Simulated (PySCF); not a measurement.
Structure problem from calculated spectra and properties.

Formula: C2H12Si3.

| Property | Result |
| --- | --- |
| Triplet | lowest triplet excitation (Tamm–Dancoff): 6.83 eV [TDA CAM-B3LYP/def2-SVPD] |
| UV, strongest line | among the 10 lowest singlet transitions: S7 at 8.37 eV (148 nm, f = 0.151) [TDDFT CAM-B3LYP/def2-SVPD] |
| NMR, other nuclei | isotropic shieldings of nuclei other than C and H, by class: 389 (2 Si), 395 (1 Si) ppm [GIAO CAM-B3LYP/pcSseg-2] |
| XPS | Si2p3/2 106.6 (×2), Si2p3/2 106.6, C1s 290.0, C1s 290.4, Si1s 1846.3, Si1s 1846.3 (×2) eV [ΔSCF SCAN, pcX-2 on the ionised atom, pcseg-1 elsewhere, spin-free X2C, 2p3/2 from a spin–orbit splitting computed afterwards within the 2p shell] |
| UV, first state | lowest singlet excitation: 7.16 eV (173 nm, f = 0.005) [TDDFT CAM-B3LYP/def2-SVPD] |
| Rotational structure | rotational constants A, B, C: 2.966, 1.338, 0.982 GHz [PBE0-D3(BJ)/def2-SVP] |
| 13C NMR | chemical shifts (computed TMS as zero) by class: 8.7 (1 C), -1.4 (1 C) ppm [GIAO CAM-B3LYP/pcSseg-2] |

The electronic properties come from PySCF, for the isolated species, density fitting. Levels stand in brackets. The structure is a single PBE0-D3(BJ)/def2-SVP conformer in the gas phase; no vibrational or solvent corrections. NMR values are class means; diastereotopic atoms form classes of their own.

**Question.** What is the compound? Reason from the data.

**Answer.** Numbering: `[SiH3:1][CH2:2][CH:3]([SiH3:4])[SiH3:5]`. Its formula, C2H12Si3, gives 0 degrees of unsaturation, so no ring and no π bond. 2 carbons fall into 2 classes; from least to most shielded: sp3 carbon bound to silicon [C2] (8.7 ppm), sp3 carbon bound to silicon [C3] (-1.4 ppm). The other shieldings belong to: 389 ppm, SiH3 silicon [Si4/Si5]; 395 ppm, SiH3 silicon [Si1]. The core levels belong to: Si2p3/2 106.6 eV, SiH3 silicon [Si4/Si5]; Si2p3/2 106.6 eV, SiH3 silicon [Si1]; C1s 290.0 eV, sp3 carbon bound to silicon [C3]; C1s 290.4 eV, sp3 carbon bound to silicon [C2]; Si1s 1846.3 eV, SiH3 silicon [Si1]; Si1s 1846.3 eV, SiH3 silicon [Si4/Si5]. One atom of each topological class was ionised and stands for its class. The optimised geometry has point group C1 and is an asymmetric top. Structure: `[SiH3]CC([SiH3])[SiH3]`. Computed isomers that give other values at the same levels: `C[Si](C)([SiH3])[SiH3]` (core binding energies: Si2p3/2 105.8, Si2p3/2 106.1 (×2), C1s 290.1 (×2), Si1s 1845.5, Si1s 1845.8 (×2) eV). The assignments are read from this structure; whether some other isomer fits the data as well wasn't checked.

Conformer computed: `[SiH3:1][CH2:2][CH:3]([SiH3:4])[SiH3:5]`: Si1–C2–C3–Si4 68°.

Run times: 5 timed runs behind this (inputs of 17 atoms) took 42 s to 2.2 min of wall time each (median 55 s), on one thread of Arm Neoverse V1. Of these: PBE0-D3(BJ)/def2-SVP geometry optimisation, 42 s; CAM-B3LYP/pcSseg-2 NMR shielding, 1.8 min; TDDFT CAM-B3LYP/def2-SVPD, 2.2 min. The times give a sense of scale, and aren't a controlled comparison. The hosts were shared with other jobs, which can slow a run.
